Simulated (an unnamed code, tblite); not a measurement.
Cost and result up the ladder for Zr(C5H4NH2)Cl3 (C₅H₆Cl₃NZr) (16 atoms). Charge 0, multiplicity 1. Geometry: PBE-D4/def2-SVP.

```csv
atom,x (Å),y (Å),z (Å)
Zr1,0.4570,0.6727,1.2421
C2,-0.2528,0.0321,-1.1071
N3,-0.2555,0.9819,-2.1061
C4,0.8536,-0.7976,-0.7248
C5,0.4303,-1.6421,0.3516
C6,-0.9134,-1.3131,0.6681
C7,-1.3331,-0.2622,-0.2097
H8,-0.9619,1.7154,-2.0400
H9,0.6543,1.3233,-2.4174
H10,1.8447,-0.7951,-1.1932
H11,1.0505,-2.3892,0.8619
H12,-1.5178,-1.7607,1.4666
H13,-2.3159,0.2232,-0.2137
Cl14,0.7878,-0.1516,3.4409
Cl15,-1.0486,2.5117,1.4206
Cl16,2.5208,1.6513,0.5602
```

The unnamed code on 2 threads of AMD EPYC 7R13 on a shared host and a share (18 GiB) of an NVIDIA H100 80GB HBM3; xTB runs through tblite. Times are rough, summed over both states, and most runs start from the orbitals of an earlier one. PBE0-D4/def2-TZVP serves as the yardstick here, not as an exact answer. The other state is a doublet.

In the def2 sets Zr takes a core potential; there is no spin–orbit coupling. The xTB rows come from tblite. HSE06 is defined as in plane-wave codes, on full-range PBE exchange.

Raw xTB energies of ions are shifted by several eV.

```tsv
level	functions	wall time
GFN2-xTB	66	–
GFN1-xTB	72	–
PBE-D4/def2-TZVP (with forces)	373	7.3 s
HSE06-D4/def2-TZVP	373	7.7 s
PBE0-D4/def2-TZVP	373	11 s
```

Q: Estimate what each level gives for the vertical IE (eV).

A: 
```
                         level  vertical IE (eV)  difference from PBE0-D4/def2-TZVP (eV)
                      GFN2-xTB             12.87                                    4.40
                      GFN1-xTB             14.01                                    5.54
PBE-D4/def2-TZVP (with forces)              8.21                                   -0.25
            HSE06-D4/def2-TZVP              8.45                                   -0.02
             PBE0-D4/def2-TZVP              8.46                                    0.00
```
